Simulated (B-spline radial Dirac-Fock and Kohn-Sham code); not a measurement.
# Ionisation energies of curium ions, computed and tabulated

Model: ΔSCF Dirac-Fock with Breit, self-energy and vacuum polarisation, finite nucleus, configuration average. Program: a B-spline atomic structure program. Each value is the difference of the configuration-average energies of two neighbouring ions in their tabulated ground configurations. Correlation energy is missing from these numbers. NIST's values refer to the lowest levels; many for high charge states are themselves semi-empirical or theoretical. Where a p, d or f shell is open in either ion the computed value averages over both j values and all terms, while the table refers to the lowest levels; that difference holds spin-orbit splitting (largest in heavy or highly charged ions), term energies where several electrons share open shells, and correlation, and it can reach 10 % or more.

| ion | configuration | computed (eV) | NIST (eV) | kind | NIST − computed (eV) |
| --- | --- | --- | --- | --- | --- |
| Cm⁶²⁺ | [Ar] 3d10 4s2 4p4 | 4369.1 | 4239 ± 15 | theoretical | -130.07 |
| Cm⁶³⁺ | [Ar] 3d10 4s2 4p3 | 4450.9 | 4317 ± 19 | theoretical | -133.87 |
| Cm⁶⁴⁺ | [Ar] 3d10 4s2 4p2 | 4533.2 | 4791 ± 24 | theoretical | +257.84 |
| Cm⁶⁵⁺ | [Ar] 3d10 4s2 4p1 | 4615.9 | 4880 ± 30 | theoretical | +264.07 |
| Cm⁶⁶⁺ | [Ar] 3d10 4s2 | 5112.9 | 5110 ± 40 | theoretical | -2.89 |
| Cm⁶⁷⁺ | [Ar] 3d10 4s1 | 5203.4 | 5200 ± 40 | theoretical | -3.42 |
| Cm⁶⁸⁺ | [Ar] 3d10 | 8361.8 | 8270 ± 50 | theoretical | -91.79 |
| Cm⁶⁹⁺ | [Ar] 3d9 | 8544.2 | 8440 ± 50 | theoretical | -104.20 |
| Cm⁷⁰⁺ | [Ar] 3d8 | 8728.2 | 8620 ± 60 | theoretical | -108.21 |

Q: Where in this range is the largest relative jump, and why?

A: From Cm⁶⁷⁺ (5203.4 eV) to Cm⁶⁸⁺ (8361.8 eV), a factor of 1.61. The configuration goes from [Ar] 3d10 4s1 to [Ar] 3d10, so the next electron comes out of a deeper subshell.
